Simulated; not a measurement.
System: C5H9O (charge 0, doublet). It need not be the lowest isomer of its formula. 
Geometry from a B3LYP-D3(BJ)/def2-TZVP optimisation:
```
C
O 1 1.2318
C 1 1.4403 2 121.28
H 3 1.0850 1 118.29 2 180.00
C 3 1.4779 4 119.06 1 -180.00
H 5 1.0883 3 110.67 4 -180.00
H 5 1.0961 6 109.13 3 -122.33
H 5 1.0961 6 109.13 7 -115.33
C 1 1.5223 2 121.48 3 180.00
H 9 1.0956 1 107.94 2 -123.33
H 9 1.0956 10 105.29 1 115.10
C 9 1.5206 10 110.84 11 119.91
H 12 1.0900 9 110.95 10 62.23
H 12 1.0900 13 107.16 9 -121.25
H 12 1.0909 13 108.53 14 -117.01
```
Charge 0, spin multiplicity 2.

Total electronic energies in hartree. Correlated levels leave the core frozen unless marked. Open shells are spin-unrestricted. Spin-orbit coupling is left out. Non-relativistic unless marked X2C. CBS marks a two-point X^-3 extrapolation of the correlation energy; Hartree-Fock from the larger set. The bracket is a focal-point correction in the basis named.

The UHF reference is spin-contaminated (<S^2> 0.12 over the pure value in the largest basis). 

```json
[
 {"level": "HF/6-31G", "program": "unnamed code", "energy (Eh)": "-269.30695"},
 {"level": "HF/cc-pVDZ", "program": "unnamed code", "energy (Eh)": "-269.44094"},
 {"level": "HF/cc-pVQZ", "program": "unnamed code", "energy (Eh)": "-269.53293"},
 {"level": "B3LYP-D4/def2-TZVPD", "program": "unnamed code + dftd4", "energy (Eh)": "-271.26121"},
 {"level": "PBE0-D3(BJ)/def2-TZVPD", "program": "unnamed code + dftd3", "energy (Eh)": "-270.92183"},
 {"level": "PBE0/def2-TZVPD", "program": "unnamed code", "energy (Eh)": "-270.91252"},
 {"level": "HSE06-D4/def2-TZVPD", "program": "unnamed code + dftd4", "energy (Eh)": "-270.90494"},
 {"level": "HSE06/def2-TZVPD", "program": "unnamed code", "energy (Eh)": "-270.89702"},
 {"level": "CAM-B3LYP-D3(BJ)/def2-TZVPD", "program": "unnamed code + dftd3", "energy (Eh)": "-271.10423"},
 {"level": "CAM-B3LYP-D4/def2-TZVPD", "program": "unnamed code + dftd4", "energy (Eh)": "-271.10472"},
 {"level": "LC-wPBE-D4/def2-TZVPD", "program": "unnamed code + dftd4", "energy (Eh)": "-271.07485"},
 {"level": "LC-wPBE/def2-TZVPD", "program": "unnamed code", "energy (Eh)": "-271.06359"},
 {"level": "wB97X-V/def2-TZVPD", "program": "unnamed code", "energy (Eh)": "[?]"},
 {"level": "MP2/STO-3G", "program": "unnamed code", "energy (Eh)": "-266.34987"},
 {"level": "SCS-MP2/6-31G*", "program": "unnamed code", "energy (Eh)": "-270.19091"},
 {"level": "SCS-MP2/cc-pVTZ", "program": "unnamed code", "energy (Eh)": "-270.55160"},
 {"level": "SCS-MP2/cc-pwCVTZ", "program": "unnamed code", "energy (Eh)": "-270.56901"},
 {"level": "CCSD/6-31G*", "program": "unnamed code", "energy (Eh)": "-270.27327"},
 {"level": "CCSD/cc-pwCVTZ", "program": "unnamed code", "energy (Eh)": "-270.63032"},
 {"level": "CCSD(T)/STO-3G", "program": "unnamed code", "energy (Eh)": "-266.45597"},
 {"level": "X2C-CCSD(T)/cc-pVTZ-DK", "program": "unnamed code", "energy (Eh)": "-270.78672"},
 {"level": "CCSD(T) with core electrons/cc-pwCVTZ", "program": "unnamed code", "energy (Eh)": "-270.97255"},
 {"level": "RI-MP2/CBS(cc-pVTZ,cc-pVQZ)+[CCSD(T)-MP2]/cc-pVTZ", "program": "unnamed code", "energy (Eh)": "-270.7997"}
]
```

### Question
Complete the blanks.

### Answer

- wB97X-V/def2-TZVPD, energy (Eh): -271.15214
